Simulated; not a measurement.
All-electron atom: Rn IV in [Hg] 6p3. Method: scalar-relativistic Kohn-Sham, SCAN, spin-polarised, spherical densities, finite nucleus; open shells are filled with parallel spins first (spin-orbit coupling, left out, can overturn this in heavy ions); meta-GGA in the generalised Kohn-Sham scheme; Fermi nuclear charge, rms radius 5.6915 fm; computed with a radial shooting solver on a logarithmic mesh with Libxc functionals.

Local quantities along the radius. ELF = 1/(1 + alpha^2) is the electron localisation function; alpha = (tau - tau_W)/tau_unif compares the Pauli kinetic energy density with that of the uniform gas (summed over spins); r v_xc is r times the local exchange-correlation potential of spin up (hartree bohr, multiplicative part alone). tau is taken from the large components.

| r (bohr) | ELF | alpha | r v_xc |
|---|---|---|---|
| 0.001417 | 0.999 | 0.02525 | -0.2004 |
| 0.00192 | 0.999 | 0.02989 | -0.2413 |
| 0.002581 | 0.999 | 0.03716 | -0.2900 |
| 0.00347 | 0.998 | 0.04940 | -0.3474 |
| 0.004666 | 0.995 | 0.07154 | -0.4128 |
| 0.006273 | 0.987 | 0.1152 | -0.4853 |
| 0.008434 | 0.958 | 0.2104 | -0.5695 |
| 0.01134 | 0.842 | 0.4328 | -0.7046 |
| 0.01537 | 0.541 | 0.9215 | -0.2494 |
| 0.02066 | 0.338 | 1.399 | -0.6722 |
| 0.02778 | 0.443 | 1.121 | -0.5369 |
| 0.03735 | 0.688 | 0.6729 | -1.024 |
| 0.05021 | 0.724 | 0.6170 | -1.163 |
| 0.06751 | 0.468 | 1.066 | -0.9186 |
| 0.09076 | 0.377 | 1.284 | -1.064 |
| 0.123 | 0.667 | 0.7071 | -1.539 |
| 0.1654 | 0.624 | 0.7770 | -1.232 |
| 0.2223 | 0.293 | 1.552 | -1.305 |
| 0.2989 | 0.611 | 0.7975 | -1.848 |
| 0.4019 | 0.689 | 0.6722 | -1.853 |
| 0.5404 | 0.355 | 1.347 | -1.540 |
| 0.7265 | 0.486 | 1.028 | -1.284 |
| 0.9846 | 0.655 | 0.7253 | -1.347 |
| 1.324 | 0.420 | 1.176 | -1.361 |
| 1.78 | 0.500 | 0.9999 | -2.489 |
| 2.393 | 0.741 | 0.5916 | -1.199 |
| 3.217 | 0.537 | 0.9291 | 0.9397 |
| 4.325 | 0.069 | 3.686 | -0.04496 |
| 5.815 | 0.001 | 37.05 | -0.07972 |

On this mesh the ELF has minima near r = 0.021, 0.079, 0.22, 0.63, 1.5 bohr, which separate the shells, and maxima near 0.043 (0.74), 0.14 (0.71), 0.35 (0.72), 0.98 (0.66), 2.4 (0.74).

Run time: the calculation behind this took 0.36 s of wall time on one thread of AMD EPYC 7R43. The host was shared, so the time is rough.
